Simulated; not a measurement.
C2H8AlFSi (`C[SiH]([AlH2])CF`). The species carries charge 0 and has multiplicity 1.

```tsv
atom	x (Å)	y (Å)	z (Å)
C1	-0.930	0.456	1.490
Si2	-0.093	0.440	-0.193
Al3	2.367	0.309	-0.118
C4	-0.800	-0.992	-1.229
F5	-2.190	-0.908	-1.306
H6	-2.014	0.511	1.367
H7	-0.698	-0.448	2.058
H8	-0.606	1.317	2.079
H9	-0.451	1.701	-0.916
H10	3.188	-0.491	-1.222
H11	3.182	1.051	1.030
H12	-0.403	-0.979	-2.249
H13	-0.551	-1.966	-0.790
```

**Question.** What are the harmonic wavenumbers in cm⁻¹ at PBE0-D4/def2-TZVP (finite differences of forces, unscaled)? (Best estimate.)

**Answer.** The calculation gave: 60, 78, 92, 128, 151, 189, 274, 385, 414, 524, 604, 652, 656, 732, 770, 818, 849, 891, 1046, 1250, 1272, 1313, 1448, 1453, 1459, 1898, 1908, 2160, 3033, 3052, 3086, 3136, 3141.

**Question.** Is this a minimum?

**Answer.** Yes, all 33 modes are real.

**Question.** Give the ideal-gas thermochemistry at 298.15 K and 1 bar (rigid rotor, harmonic oscillator; point group C1, symmetry number 1).

**Answer.** Zero-point energy 232.8 kJ/mol; H(298) − E = 259.6 kJ/mol; entropy 394.7 J/(mol·K), of which translation 167.0, rotation 117.3, vibration 110.3; G(298) − E = 141.9 kJ/mol. Modes under 100 cm⁻¹ are hindered rotations or soft bends, so the harmonic entropy is rough.

**Question.** And at 400, 500, 600, 800 and 1000 K?

**Answer.** 
```tsv
T (K)	H − E (kJ/mol)	S (J/mol/K)	G − E (kJ/mol)
400	274.8	438.3	99.4
500	291.9	476.5	53.7
600	310.9	511.1	4.3
800	353.2	571.7	-104.2
1000	399.9	623.7	-223.9
```

Wall times of runs on this molecule (13 atoms): PBE0-D4/def2-TZVP relaxation, 31 s; PBE0-D4/def2-TZVP vibrational analysis, 2.8 min. They ran on 4 threads of Arm Neoverse V2. The hosts were shared, and the program was a development build.
